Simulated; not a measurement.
Saddle point of CH$_{5}$Cl$_{2}$Ga, closed shell (CH₃Cl₂Ga ([CH3][Ga]([Cl])[Cl]) + H₂ → GaHCl₂ ([Cl][GaH][Cl]) + CH₄; bonds formed: Ga1–H6, C2–H5; bonds broken: Ga1–C2, H5–H6), PBE0-D4/def2-TZVP structure:

```tsv
atom	x (Å)	y (Å)	z (Å)
Ga1	0.0431	-1.0210	0.2965
C2	0.2503	1.0207	-0.2959
Cl3	0.6163	-2.3645	-1.2537
Cl4	0.6136	-1.3240	2.3260
H5	-0.9974	0.2176	-0.0647
H6	-1.6534	-0.6365	0.1830
H7	0.8433	0.9303	-1.2070
H8	-0.5494	1.7419	-0.5110
H9	0.8337	1.4356	0.5268
```

Energies are electronic, without zero-point energy. Barriers and step energies count from the start structure reached by relaxing down the imaginary mode; all methods use the PBE0-D4 structures, on which another method's saddle can fall below an end. Basis: def2-TZVPP, with def2-QZVPP for the basis limit; cores frozen in the correlated methods. Filled d shells of the heavier atoms are correlated. The def2 sets are not built for correlating such inner shells, so the correlated values are less sure here. B3LYP uses VWN-RPA correlation. Extrapolation: Hartree–Fock as exp(−7.88 √X), correlation as X^−2.97.

```
      method  barrier (eV)  step energy (eV)
       SPW92         1.368            -0.306
      PBE-D4         1.724            -0.275
     BLYP-D4         1.951            -0.289
   r2SCAN-D4         1.764            -0.294
      B97M-V         1.784            -0.442
     PBE0-D4         1.795            -0.305
    B3LYP-D4         1.981            -0.320
  r2SCAN0-D4         1.832            -0.313
    BHLYP-D4             ?            -0.365
CAM-B3LYP-D4         1.971            -0.346
     wB97X-V         1.970            -0.317
     wB97M-V         1.972            -0.309
      B2PLYP         2.008            -0.306
    PBE-QIDH         1.886            -0.292
  RPA on PBE         1.965            -0.288
          HF             ?            -0.465
         MP2             ?            -0.222
        CCSD         2.035            -0.317
     CCSD(T)         1.969            -0.284
```

(1) Fill in the withheld barriers. (An estimate is asked for; the value comes from the calculation.)

T1 diagnostic: at most 0.011.

## Answers

(1) Computed: MP2 1.981; BHLYP-D4 2.081; HF 2.434 eV. Each is the energy of the saddle less that of the start structure, by the same method.

For comparison, the barrier by CCSD(T) at an estimated basis limit (MP2 extrapolated from triple and quadruple zeta, plus CCSD(T) − MP2 in triple zeta) is 1.975 eV.

Labels in which every atom is bracketed show which atoms are joined, not bond orders.

For scale, one of the runs: CCSD(T)/def2-TZVPP, 233 basis functions, launched by `dft run in.yaml --threads 8 --pin off --events-out ev --progress --plain --max-ram 19148MiB`. Time: 40 s of wall clock on 8 CPU threads of an Intel Xeon Platinum 8488C; the host was shared. Peak host memory: 3.9 GiB.
